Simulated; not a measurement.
Consider the redistribution: `[SiH3][GeH2][SiH2][GeH2][SiH3]` + `OC(=S)[O][GeH3]` → `[SiH3][GeH2][SiH2][GeH2][GeH3]` + `OC(=S)O[SiH3]`.

Isolated molecules relaxed with PBE0-D4/def2-TZVP; ΔE leaves out vibrations. CCSD(T)/CBS adds triple-zeta CCSD(T) − MP2 to the extrapolated MP2 energy (def2 sets, frozen cores). DFT in def2-TZVPP. B3LYP here is the variant with VWN-RPA as its local correlation; programs differ in this. For Ge outer-core shells are correlated without core-valence functions, which leaves a few kJ/mol of doubt a bond. Scalar relativity is left out up to krypton. Each species was taken in one conformer, which may not be the lowest.

`[SiH3][GeH2][SiH2][GeH2][SiH3]`:

```xyz
17

Si   -2.278   -1.381   -0.326
Ge   -0.623   -1.311    1.382
Si    0.140    0.923    1.684
Ge    0.698    1.824   -0.447
Si    2.118    0.316   -1.618
H    -2.783   -2.764   -0.531
H    -3.419   -0.501    0.043
H    -1.692   -0.888   -1.601
H     0.571   -2.191    0.965
H    -1.189   -1.881    2.697
H    -0.932    1.734    2.324
H     1.339    0.948    2.567
H     1.382    3.197   -0.302
H    -0.598    2.028   -1.255
H     1.417   -0.983   -1.798
H     2.489    0.852   -2.954
H     3.359    0.080   -0.832
```

`OC(=S)[O][GeH3]`:

Z-matrix (Å, degrees):
```
Ge
O 1 1.833
H 1 1.528 2 100.6
H 1 1.529 2 107.9 3 118.6
H 1 1.529 2 107.9 3 -118.6
C 2 1.302 1 122.6 3 -180.0
S 6 1.635 2 125.2 1 179.9
O 6 1.343 2 111.8 1 -0.1
H 8 0.966 6 106.8 2 180.0
```

`[SiH3][GeH2][SiH2][GeH2][GeH3]`:

Z-matrix (Å, degrees):
```
Si
Ge 1 2.379
H 1 1.487 2 109.3
H 1 1.487 2 111.3 3 120.3
H 1 1.487 2 109.7 3 -119.0
Si 2 2.381 1 109.8 3 59.5
H 2 1.541 1 109.2 3 -59.7
H 2 1.540 1 110.4 3 -177.9
Ge 6 2.380 2 108.2 1 -49.1
H 6 1.489 2 110.5 1 -169.0
H 6 1.489 2 109.7 1 71.5
Ge 9 2.424 6 109.8 2 -49.6
H 9 1.540 6 111.3 2 -171.4
H 9 1.541 6 109.2 2 69.7
H 12 1.538 9 110.1 6 -58.8
H 12 1.537 9 111.2 6 -179.3
H 12 1.538 9 109.8 6 60.4
```

`OC(=S)O[SiH3]`:

Cartesian coordinates in Å:
```
O 2.092 0.907 -0.411
C 1.056 0.269 0.107
S 1.085 -0.571 1.520
O 0.010 0.403 -0.666
Si -1.466 -0.324 -0.232
H 2.833 0.778 0.194
H -1.320 -1.793 -0.187
H -2.326 0.085 -1.364
H -1.963 0.244 1.038
```

```csv
level,ΔE (kJ/mol),difference from CCSD(T)/CBS
r2SCAN-D4,-74.6,3.7
B3LYP-D4,-74.7,3.6
ωB97X-V,-72.9,5.4
ωB97M-V,-78.4,-0.1
B2PLYP,-75.1,3.2
PBE,-69.4,8.9
r2SCAN,-74.6,3.7
HF/def2-TZVPP,-73.9,4.4
MP2/def2-TZVPP,-80.5,-2.2
SCS-MP2/def2-TZVPP,-77.1,1.2
CCSD/def2-TZVPP,-76.3,2.0
HF/def2-QZVPP,-73.8,4.5
MP2/def2-QZVPP,-81.9,-3.6
SCS-MP2/def2-QZVPP,-78.0,0.3
HF/CBS(def2),-73.8,4.5
MP2/CBS(def2),-83.0,-4.7
CCSD(T)/CBS,-78.3,0
```

Largest T1 diagnostic among the species: 0.016.

From PBE to PBE0 (25 % exact exchange), in def2-TZVPP and without D4, ΔE moves by −4.2 kJ/mol.

CCSD(T)/CBS has its own doubt, a few kJ/mol and more with outer-core shells, so smaller differences from it don't rank the levels.

Wall-clock times of runs on species here (9 to 17 atoms): B97M-V/def2-TZVPP single point (2 runs), 2.3 s each on one NVIDIA H100 GPU, with 3 threads; B3LYP-D4/def2-TZVPP single point (4 runs), 2.1 to 4.9 s each on 3 to 4 threads, plus one NVIDIA H100 GPU for 2 of the runs; r2SCAN-D4/def2-TZVPP single point (4 runs), 2 to 5.5 s each on 3 to 4 threads, plus one NVIDIA H100 GPU for 2 of the runs; wB97M-V/def2-TZVPP single point (4 runs), 3.1 to 12 s each on 3 to 4 threads, plus one NVIDIA H100 GPU for 2 of the runs; MP2/def2-QZVPP single point (4 runs), 4.8 to 24 s each on 3 to 4 threads, plus one NVIDIA H100 GPU for 2 of the runs; CCSD(T)/def2-TZVPP single point (4 runs), 9 s to 3.4 min each on 3 to 4 threads, plus one NVIDIA H100 GPU for 2 of the runs. The processor was Arm Neoverse V1 (where recorded). Some hosts and some GPUs were shared, and the program was a development build.
